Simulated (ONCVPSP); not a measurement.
**Logarithmic derivatives: selenium, ONCV**

```json
{
  "Element": "Se",
  "Generator": "ONCVPSP 4.0.1",
  "Type": "optimised norm-conserving Vanderbilt (ONCV)",
  "Functional": "PBE",
  "Relativity": "scalar-relativistic",
  "Frozen core": "[Ar] 3d10",
  "Valence charge": "6",
  "Reference configuration": "4s2 4p3.75 (charge +0.25)",
  "Partial waves": "4s: rc 1.35 bohr, ncon 4, nbas 7, qcut 5.8 1/bohr, 2 projectors, debl 3 Ha; 4p: rc 1.55 bohr, ncon 4, nbas 7, qcut 5.9 1/bohr, 2 projectors, debl 2.5 Ha",
  "Local potential": "polynomial inside 1.15 bohr (lpopt 4, dvloc0 -1 Ha)",
  "Core correction": "none"
}
```

The phase is arctan(r·R′/R) of the radial function R(r), unwrapped; energies in Ha, scanned from -2 to 5 Ha. A pole is an energy at which the radial function vanishes at the test radius. The pseudo phase is shifted by a multiple of π to meet the all-electron one at the reference energy, and phase errors are pseudo minus all-electron; the curves can meet again beyond the range given. Levels narrower than the energy grid can be missing from the lists of poles.

```tsv
channel	radius (bohr)	reference energy (Ha)	poles, all-electron	poles, pseudo	unbroken range about the reference energy with phases within 0.05 rad	phase error 1 Ha above the reference energy (rad)
s	1.37	-0.72	4.48	4.46	the whole range	-0.000
p	1.57	-0.32	3.30	3.28	the whole range	-0.000
```

Note: ghosts flagged at negative energy: s at -313.0 eV; no localised positive-energy state flagged. A true bound ghost makes a file unfit for plane-wave use.

Phases in the s channel:

```json
{"E (Ha)": "-1.98", "all-electron": "0.551", "pseudo": "0.550"}
{"E (Ha)": "-1.80", "all-electron": "0.434", "pseudo": "0.433"}
{"E (Ha)": "-1.62", "all-electron": "0.297", "pseudo": "0.296"}
{"E (Ha)": "-1.44", "all-electron": "0.142", "pseudo": "0.142"}
{"E (Ha)": "-1.26", "all-electron": "-0.026", "pseudo": "-0.027"}
{"E (Ha)": "-1.08", "all-electron": "-0.201", "pseudo": "-0.201"}
{"E (Ha)": "-0.90", "all-electron": "-0.370", "pseudo": "-0.370"}
{"E (Ha)": "-0.72", "all-electron": "-0.527", "pseudo": "-0.527"}
{"E (Ha)": "-0.54", "all-electron": "-0.665", "pseudo": "-0.666"}
{"E (Ha)": "-0.36", "all-electron": "-0.785", "pseudo": "-0.785"}
{"E (Ha)": "-0.18", "all-electron": "-0.886", "pseudo": "-0.886"}
{"E (Ha)": "0.00", "all-electron": "-0.972", "pseudo": "-0.972"}
{"E (Ha)": "0.18", "all-electron": "-1.044", "pseudo": "-1.044"}
{"E (Ha)": "0.36", "all-electron": "-1.105", "pseudo": "-1.105"}
{"E (Ha)": "0.54", "all-electron": "-1.158", "pseudo": "-1.158"}
{"E (Ha)": "0.72", "all-electron": "-1.203", "pseudo": "-1.203"}
{"E (Ha)": "0.90", "all-electron": "-1.242", "pseudo": "-1.242"}
{"E (Ha)": "1.08", "all-electron": "-1.276", "pseudo": "-1.277"}
{"E (Ha)": "1.26", "all-electron": "-1.307", "pseudo": "-1.307"}
{"E (Ha)": "1.44", "all-electron": "-1.334", "pseudo": "-1.334"}
{"E (Ha)": "1.62", "all-electron": "-1.358", "pseudo": "-1.358"}
{"E (Ha)": "1.80", "all-electron": "-1.380", "pseudo": "-1.380"}
{"E (Ha)": "1.98", "all-electron": "-1.400", "pseudo": "-1.400"}
{"E (Ha)": "2.16", "all-electron": "-1.418", "pseudo": "-1.418"}
{"E (Ha)": "2.34", "all-electron": "-1.435", "pseudo": "-1.435"}
{"E (Ha)": "2.52", "all-electron": "-1.450", "pseudo": "-1.450"}
{"E (Ha)": "2.70", "all-electron": "-1.464", "pseudo": "-1.464"}
{"E (Ha)": "2.88", "all-electron": "-1.478", "pseudo": "-1.478"}
{"E (Ha)": "3.06", "all-electron": "-1.490", "pseudo": "-1.490"}
{"E (Ha)": "3.24", "all-electron": "-1.502", "pseudo": "-1.502"}
{"E (Ha)": "3.42", "all-electron": "-1.513", "pseudo": "-1.513"}
{"E (Ha)": "3.60", "all-electron": "-1.524", "pseudo": "-1.524"}
{"E (Ha)": "3.78", "all-electron": "-1.534", "pseudo": "-1.534"}
{"E (Ha)": "3.96", "all-electron": "-1.544", "pseudo": "-1.544"}
{"E (Ha)": "4.14", "all-electron": "-1.554", "pseudo": "-1.554"}
{"E (Ha)": "4.32", "all-electron": "-1.563", "pseudo": "-1.563"}
{"E (Ha)": "4.50", "all-electron": "-1.572", "pseudo": "-1.573"}
{"E (Ha)": "4.68", "all-electron": "-1.581", "pseudo": "-1.582"}
{"E (Ha)": "4.86", "all-electron": "-1.589", "pseudo": "-1.591"}
```

The ONCVPSP run behind this took 3.3 s of wall time on one thread (processor not recorded).
